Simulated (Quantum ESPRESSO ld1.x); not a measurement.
Problem. These are the eigenvalues of the occupied orbitals of an atom or ion with whole-number occupations (eV). All-electron calculation, scalar-relativistic Kohn-Sham, LDA (Slater exchange, Perdew-Wang correlation), spin-polarised, spherical densities, point nucleus. Program: ld1.x of Quantum ESPRESSO 7.5.

orbital  eigenvalue
1s down     -116029
1s up       -116029
2s up      -21699.2
2s down    -21699.1
2p up      -18022.8
2p down    -18022.8
3s up      -5481.94
3s down    -5481.75
3p up      -4462.10
3p down    -4461.90
3d up      -3579.16
3d down    -3578.99
4s up      -1399.55
4s down    -1399.39
4p up      -1066.53
4p down    -1066.37
4d up      -732.279
4d down    -732.112
4f up      -377.789
4f down    -377.564
5s up      -315.206
5s down    -314.489
5p up      -211.972
5p down    -211.071
5d up      -103.651
5d down    -102.548
6s up      -51.4098
6s down    -49.9868
6p up      -25.9702
6p down    -24.5479
5f up       -7.0041
7s up       -5.0539
7s down     -4.2866
6d up       -3.6576

Which element is it, and in what charge state? The configuration may be excited. Open shells, if any, are filled with parallel spins first.

Solution. Z = 92, uranium, charge 0: U in [Rn] 5f2 6d2 7s2. The list shows which subshells hold electrons but not how many an open one holds; the 1s level, -4264 hartree, gives Z - s = 92.3 by -(Z - s)^2/2, which with screening and relativity narrows Z to a few neighbours, and the depths of the outer levels then fix element, charge and occupations together.

Cost: the calculation behind this needed 1.1 s on one thread (processor not recorded).
